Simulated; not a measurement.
One start relaxed at several levels (unnamed code in def2-TZVP; correlated levels with the program's default frozen cores; the program runs unrestricted): [BH3N]+, multiplicity 3.

```xyz
5

B      0.7695    -0.0786    -0.0234
N     -0.4894     0.0791     0.0050
H      1.9043    -0.2369    -0.0324
H     -1.0016     0.9688     0.1105
H     -1.1828    -0.7323    -0.0598
```
Charge +1, spin multiplicity 3.

CCSD(T) started from a stationary point reached with PBE0/def2-TZVP. Bonds are judged by distance (1.2 times the sum of covalent radii, 1.32 for bridging hydrogen, 1.5 where pieces are held stiffly; atoms across a flat four-ring of two O, N, S or halogen bridges, and doubly bridged s-block atoms, are not joined).

The multiplicity alone is fixed; the levels may sit in different spatial states.

| level | first stationary point | lowering from it (kcal/mol) | final structure | point group | B–N bonds (Å) | B–H bonds (Å) | N–H bonds (Å) | lowest mode (cm⁻¹) | rough cost (core-s, shared machine) |
|---|---|---|---|---|---|---|---|---|---|
| PBE | minimum | 0.0 | same bonds, bent, 113° | C1 | 1.511 | 1.211 | 1.037 to 1.039 | 313 | 80 |
| r2SCAN | minimum | 0.0 | same bonds, bent, 119° | Cs | 1.543 | 1.182 | 1.028 to 1.032 | 206 | 100 |
| B3LYP (VWN5) | minimum | 0.0 | same bonds, bent, 120° | Cs | 1.542 | 1.179 | 1.029 to 1.033 | 269 | 70 |
| PBE0 | minimum | 0.0 | same bonds, bent, 120° | Cs | 1.536 | 1.183 | 1.027 to 1.031 | 297 | 60 |
| CCSD(T) | minimum | 0.0 | same bonds, bent, 119° | Cs | 1.550 | 1.183 | 1.029 to 1.032 | 376 | 1000 (from a pre-relaxed start) |

PBE: At this level the state lies 97.5 kcal/mol above the end found at multiplicity 1.
PBE, B3LYP (VWN5), PBE0: At the end point <S²> = 2.00.
r2SCAN: At this level the state lies 91.5 kcal/mol above the end found at multiplicity 1.
r2SCAN: At the end point <S²> = 2.01.
B3LYP (VWN5): At this level the state lies 96.9 kcal/mol above the end found at multiplicity 1.
PBE0: At this level the state lies 94.2 kcal/mol above the end found at multiplicity 1.
CCSD(T): At this level the state lies 96.2 kcal/mol above the end found at multiplicity 1.
CCSD(T): At the end point <S²> of the reference = 2.01.
